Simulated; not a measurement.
Isolated molecules relaxed with PBE0-D4/def2-TZVP; ΔE leaves out vibrations. CBS: MP2 limit from def2 TZ/QZ plus the TZ coupled-cluster correction, frozen cores. This one scheme is used for every species. DFT in def2-TZVPP. Each species was taken in one conformer, which may not be the lowest.

`OC(F)B(F)F` + NH₃ → `NB(F)F` + `OCF`  (ligand exchange at a B–C bond)

`OC(F)B(F)F`:

Z-matrix (Å, degrees):
```
C
F 1 1.386
B 1 1.595 2 110.4
O 1 1.380 2 110.6 3 -118.6
H 1 1.100 2 105.5 3 120.6
F 3 1.314 1 119.4 2 165.0
F 3 1.309 1 122.0 2 -14.2
H 4 0.962 1 109.7 2 -72.5
```

NH₃:

Z-matrix (Å, degrees):
```
N
H 1 1.013
H 1 1.013 2 107.1
H 1 1.013 2 107.1 3 -114.5
```

`NB(F)F`:

Z-matrix (Å, degrees):
```
N
B 1 1.392
H 1 1.003 2 122.4
H 1 1.003 2 122.4 3 -180.0
F 2 1.330 1 121.2 3 180.0
F 2 1.330 1 121.2 3 -0.0
```

`OCF`:

Cartesian coordinates in Å:
```
O 0.489 0.478 0.838
C -0.312 -0.102 -0.109
F 0.165 -1.348 -0.467
H 1.326 0.730 0.436
H -0.371 0.481 -1.035
H -1.298 -0.239 0.338
```

| species | r2SCAN0-D4 energy (Eh) |
| --- | --- |
| `OC(F)B(F)F` | -438.97000 |
| NH₃ | -56.54149 |
| `NB(F)F` | -280.63071 |
| `OCF` | -214.93429 |

Problem. Work out ΔE.

Solution. ΔE = (-280.63071) + (-214.93429) − (-438.97000) − (-56.54149) = -0.05351 Eh = -140.5 kJ/mol. CCSD(T)/CBS gives -133.8 kJ/mol.

Largest T1 diagnostic among the species: 0.013.

In def2-TZVPP, CCSD(T) changes the Hartree–Fock value by +14.5 kJ/mol (the triples alone add +2.2 kJ/mol) and MP2 changes it by +10.8 kJ/mol. Leaving LDA and LC-ωPBE aside and taking each functional with its dispersion term where it has one, the values, not all of them listed here, spread over 15.3 kJ/mol, from BHLYP-D4 to revPBE-D4. LDA lies −5.8 kJ/mol from PBE without D4.

Wall times of runs on species here (4 to 8 atoms): revPBE-D4/def2-TZVPP single point (4 runs), 0.56 to 1.4 s each; PBE0-D4/def2-TZVPP single point (4 runs), 0.46 to 2.1 s each; PBE-D4/def2-TZVPP single point (4 runs), 0.85 to 2.2 s each; r2SCAN0-D4/def2-TZVPP single point (4 runs), 0.86 to 3.5 s each; PBE0-D4/def2-TZVP relaxation (4 runs), 2.4 to 52 s each; PBE0-D4/def2-TZVP vibrational analysis (4 runs), 7.5 to 83 s each. They ran on 2 to 4 threads of AMD EPYC 7R13 or Arm Neoverse V1 (where recorded). Some hosts were shared with other jobs. The program was a development build.
